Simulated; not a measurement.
Reactions of C$_{6}$H$_{12}$, SMILES `C/C=C/C(C)C`.

Program: an electronic-structure code. Geometries: PBE0-D4/def2-TZVP. ΔE: electronic, gas phase. CCSD(T)/CBS adds triple-zeta CCSD(T) − MP2 to the extrapolated MP2 energy (def2 sets, frozen cores). Double bonds are as drawn, so ΔE can hold a change between cis and trans. DFT in def2-TZVPP. B3LYP here is the variant with VWN-RPA as its local correlation; programs differ in this. Elements past krypton have def2 core potentials. For In, Li outer-core shells are correlated without core-valence functions, which leaves a few kJ/mol of doubt a bond. Each species was taken in one conformer, which may not be the lowest.

| reaction | B3LYP-D4 (kcal/mol) | PBE-D4 (kcal/mol) |
| --- | --- | --- |
| `C/C=C/C(C)C` → `CCC=C(C)C` | -1.6 | -1.9 |
| `C/C=C/C(C)C` + `[OH][InH][Cl]` → `[CH3][In]([OH])[Cl]` + `C/C=C/CC` | -5.4 | -5.3 |
| `C/C=C/C(C)C` → `CC(C)=C(C)C` | 1.2 | 0.1 |
| `C/C=C/C(C)C` + `[Li][OH]` → `[Li][O]C` + `C/C=C/CC` | 11.5 | 11.8 |

Question: Give the CCSD(T)/CBS values in the same order. (An estimate is asked.)

Answer: Computed: -0.8, -5.8, 2.1, 15.0 kcal/mol.

Largest T1 diagnostic: 0.015, for `[OH][InH][Cl]`.

Wall times of runs on species here: PBE0-D4/def2-TZVP vibrational analysis (5 runs), 5.5 s to 2.1 min each. They ran on 2 to 4 threads of various AMD EPYC and Intel Xeon processors (where recorded). Some shared hosts; development build.
